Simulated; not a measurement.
Gas-phase electronic energies from the program, PBE0-D4/def2-TZVP geometries. CCSD(T)/CBS adds triple-zeta CCSD(T) − MP2 to the extrapolated MP2 energy (def2 sets, frozen cores). This one scheme is used for every species. DFT in def2-TZVPP. For Ga outer-core shells are correlated without core-valence functions, which leaves a few kJ/mol of doubt a bond. Scalar relativity is left out up to krypton. Each species was taken in one conformer, which may not be the lowest.

`C[C](=O)[GaH][SiH3]` + Cl₂ → `[SiH3][GaH][Cl]` + `CC(=O)Cl`  (formal exchange of groups at a Ga–C bond)

`C[C](=O)[GaH][SiH3]`:

Z-matrix (Å, degrees):
```
C
C 1 1.490
H 1 1.094 2 109.1
H 1 1.092 2 111.3 3 122.0
H 1 1.094 2 109.0 3 -116.1
O 2 1.220 1 122.6 3 -122.1
Ga 2 1.994 1 138.2 3 58.1
Si 7 2.406 2 117.5 1 98.5
H 7 1.569 2 115.7 1 -95.1
H 8 1.489 7 112.6 2 125.5
H 8 1.492 7 108.9 2 -115.3
H 8 1.488 7 111.5 2 3.3
```

Cl₂:

```xyz
2

Cl   -0.926    0.352   -0.038
Cl    0.926   -0.352    0.038
```

`[SiH3][GaH][Cl]`:

```xyz
7

Si   -0.756   -0.444   -0.656
Ga    0.985    0.679    0.563
Cl    1.117    0.080    2.635
H    -2.066   -0.154   -0.013
H    -0.515   -1.911   -0.612
H    -0.809   -0.006   -2.077
H     2.044    1.757    0.161
```

`CC(=O)Cl`:

Z-matrix (Å, degrees):
```
C
C 1 1.491
H 1 1.089 2 109.4
H 1 1.091 2 109.4 3 -121.4
H 1 1.091 2 109.4 3 121.3
O 2 1.179 1 127.8 3 -0.2
Cl 2 1.794 1 111.8 3 179.8
```

```tsv
level	ΔE (kJ/mol)
CAM-B3LYP-D4	-314.0
PBE-QIDH	-329.9
PBE0	-317.3
CAM-B3LYP	-315.5
```

What does CCSD(T)/CBS give? (Best estimate.)

Computed: -308.3 kJ/mol. The listed levels differ from it by -5.7, -21.6, -9.0, -7.2 kJ/mol.

What do rigid-rotor, harmonic-oscillator terms from PBE0-D4/def2-TZVP frequencies (298.15 K, 1 bar) make of the CCSD(T)/CBS value? (An estimate is asked.)

The program gave: ΔZPE = +5.0 kJ/mol, ΔH = -305.9 kJ/mol, ΔS = 8 J/(mol·K), ΔG = -308.3 kJ/mol. Modes under 50 cm⁻¹ make the entropy rough.

Largest T1 diagnostic among the species: 0.017.

From PBE to PBE0 (25 % exact exchange), in def2-TZVPP and without D4, ΔE moves by −14.3 kJ/mol. In def2-TZVPP, CCSD(T) changes the Hartree–Fock value by +29.1 kJ/mol (the triples alone add +2.3 kJ/mol) and MP2 changes it by +11.8 kJ/mol.

CCSD(T)/CBS has its own doubt, a few kJ/mol and more with outer-core shells, so smaller differences from it don't rank the levels.

Wall-clock times of runs on species here (2 to 12 atoms): PBE0-D4/def2-TZVPP single point (4 runs), 0.6 to 4.4 s each on 2 to 4 threads; CAM-B3LYP-D4/def2-TZVPP single point (4 runs), 0.86 to 5.5 s each on 2 to 4 threads; B3LYP-D4/def2-TZVPP single point (4 runs), 1 to 6.5 s each on 2 to 4 threads; CCSD(T)/def2-TZVPP single point (4 runs), 1.7 s to 6.4 min each on 2 to 4 threads, plus one NVIDIA H100 GPU for one of the runs; PBE0-D4/def2-TZVP relaxation (4 runs), 3 s to 2.1 min each on 2 to 4 threads; PBE0-D4/def2-TZVP vibrational analysis (4 runs), 4.2 s to 4 min each on 2 to 4 threads. They ran on various AMD EPYC and Arm Neoverse processors. The hosts and some GPUs were shared, and the program was a development build.
